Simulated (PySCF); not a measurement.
An unknown gives this computed stick spectrum. Theory: TDDFT CAM-B3LYP/def2-SVPD, vertical, gas phase, core orbitals frozen in the response, def2 core potentials past Kr (PySCF). Geometries: PBE0-D3(BJ)/def2-SVP, one conformer each. Atoms past krypton carry core potentials; spin–orbit coupling is left out.

```json
{"state": "S1", "E (eV)": "4.24", "λ (nm)": "292.5", "f": "0.0004"}
{"state": "S2", "E (eV)": "4.54", "λ (nm)": "272.9", "f": "0.0008"}
{"state": "S3", "E (eV)": "5.58", "λ (nm)": "222.2", "f": "0.109"}
{"state": "S4", "E (eV)": "5.86", "λ (nm)": "211.4", "f": "0.134"}
{"state": "S5", "E (eV)": "6.70", "λ (nm)": "184.9", "f": "0.010"}
{"state": "S6", "E (eV)": "6.83", "λ (nm)": "181.6", "f": "0.0088"}
{"state": "S7", "E (eV)": "6.95", "λ (nm)": "178.3", "f": "0.062"}
{"state": "S8", "E (eV)": "7.10", "λ (nm)": "174.6", "f": "0.0022"}
{"state": "S9", "E (eV)": "7.34", "λ (nm)": "168.8", "f": "0.109"}
{"state": "S10", "E (eV)": "7.43", "λ (nm)": "166.9", "f": "0.079"}
```

Triplets computed (Tamm–Dancoff): 4.00, 4.29, 4.93, 5.20 eV.

Question: Which candidate is it?
A. cyclopropylmethylamine, `NCC1CC1`
B. 3-chloro-1-butene, `C=C[C@H](C)Cl`
C. InEt2Me, `C[CH2][In]([CH3])[CH2]C`

Answer: C. Its S1, at 4.24 eV, is the lowest among the candidates; the nearest of the others has S1 at 6.39 eV. S1 is HOMO→LUMO (98%). Löwdin shares by element: HOMO carbon 56% or more, indium 17% (atoms not listed hold the other 27%); LUMO indium 58%, carbon 20% or more (atoms not listed hold the other 23%). At the same level the other candidates give, for their lowest levels:
- `NCC1CC1`: 6.39 eV (f 0.011); 7.45 eV (f 0.017); 7.74 eV (f 0.013); 7.83 eV (f 0.047); 8.10 eV (f 0.011); T1 6.08 eV; HOMO -8.34, LUMO 1.50 eV
- `C=C[C@H](C)Cl`: 6.77 eV (f 0.113); 6.90 eV (f 0.002); 7.30 eV (f 0.284); 7.64 eV (f 0.129); 8.03 eV (f 0.009); T1 4.29 eV; HOMO -9.20, LUMO 0.62 eV

Cost: 3 timed runs behind this (TDDFT CAM-B3LYP/def2-SVPD; inputs of 12 to 19 atoms) needed 37 s to 1.9 min of wall time each, on one thread of Arm Neoverse V2 (where recorded). Some hosts were shared, so the times are rough.
